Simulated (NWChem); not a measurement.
System: CH3BO; SMILES of its parts B.[C-]#[O+]

```xyz
6

B      0.0000     0.0000    -1.3336
H     -0.2590    -1.1520    -1.6412
H     -0.8682     0.8003    -1.6412
H      1.1272     0.3518    -1.6412
O      0.0000     0.0000     1.3175
C      0.0000     0.0000     0.1856
```
Atoms are numbered in this order, from 1.

Coordinates come from a PBE0/def2-SVP optimisation.

 Unshifted, non-relativistic core excitations; the lowest 4 roots alone, so stronger bands may lie above.

List the first C K-edge excitations from PBE/cc-pVTZ, restricted-window TDA (NWChem).


```csv
state,energy (eV),dipole oscillator strength,leading excitation (squared amplitude)
S1,271.2,0.0483,1s of atom 6 or its equivalents → LUMO (0.99)
S2,271.2,0.0483,1s of atom 6 or its equivalents → LUMO+1 (0.99)
S3,274.4,0.0012,1s of atom 6 or its equivalents → LUMO+2 (1.00)
S4,276.0,0.0016,1s of atom 6 or its equivalents → LUMO+3 (0.99)
```
